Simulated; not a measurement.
Results of a calculation; reference values are marked as such.
Q: Coulomb parameter of the 6d shell of neutral bohrium in the model configuration [Rn] 5f14 6d3 7s2 7p2, as a second difference U = [E(n + 0.5) + E(n - 0.5) - 2 E(n)] / (0.5)^2 with all orbitals relaxed. "Bare": the charge of the atom changes with n. "Screened": the 7p shell takes up the change at fixed total charge, which measures U(6d,6d) + U(7p,7p) - 2 U(6d,7p). Level of theory: scalar-relativistic Kohn-Sham, LDA (Slater exchange, Perdew-Wang correlation), spin-unpolarised, spherical densities, point nucleus (a radial shooting solver on a logarithmic mesh with Libxc functionals). Estimate both.

A: U(bare) = 8.083 eV, U(screened by 7p) = 1.690 eV, against the Slater integral F0(6d,6d) = 12.346 eV with frozen orbitals. The step up makes a negative ion, whose loosely bound charge lowers the bare value.

Run times: 5 timed runs behind this took 0.23 to 0.24 s of wall time each (median 0.23 s), on one thread (processor not recorded).
